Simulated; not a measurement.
Ideal-gas functions of CH4ClFSi (`C[SiH](F)Cl`) at 500 K and 1 bar, from a frequency run at PBE0-D4/def2-TZVP.

Molar mass 98.58 g/mol, point group C1 (symmetry number 1), electronic degeneracy 1, moments of inertia 81.927, 152.302, 209.73 u Å². Harmonic wavenumbers (cm⁻¹, unscaled): 153, 192, 242, 287, 536, 683, 738, 772, 845, 890, 933, 1283, 1441, 1442, 2262, 3054, 3142, 3148.

Use S(trans) = R[1.5 ln M + 2.5 ln T − 1.1517]; rotational temperatures θ = 24.2544 K / I; S(rot) = R[ln(√π/σ · √(T³/θAθBθC)) + 1.5]; for each mode x = 1.438777 ν̃/T, S = R[x/(eˣ − 1) − ln(1 − e⁻ˣ)] and H = RT x/(eˣ − 1); 1 cm⁻¹ = 0.0119627 kJ/mol; R = 8.31446 J/(mol·K).

**Question.** By hand: the entropy, in J/(mol·K).

**Answer.** Translation 176.9. Rotation: θ = 0.296, 0.1593, 0.1156 K, giving 116.4. Vibration, mode by mode: 15.20, 13.35, 11.49, 10.14, 5.49, 3.92, 3.46, 3.20, 2.71, 2.45, 2.22, 0.99, 0.69, 0.69, 0.09, 0.01, 0.01, 0.01, in all 76.1. Electronic 0.0. Sum 369.4 J/(mol·K).

**Question.** By hand: H − E and G − E in kJ/mol, counted from the electronic energy.

**Answer.** Zero-point energy ½ × 22043 × 0.0119627 = 131.8; thermal vibration 21.1; translation, rotation and pV give 4 RT = 16.6. H − E = 169.5 kJ/mol, and G − E = 169.5 − 500 × 369.4/1000 = -15.2 kJ/mol.

Vibration gives 21 % of the entropy. The sum counts one conformer and one mirror image; others add a mixing term.

Wall times of runs on this molecule (8 atoms): PBE0-D4/def2-TZVP relaxation, 16 s; PBE0-D4/def2-TZVP vibrational analysis, 1.7 min. They ran on 2 threads (processor not recorded). The program was a development build.
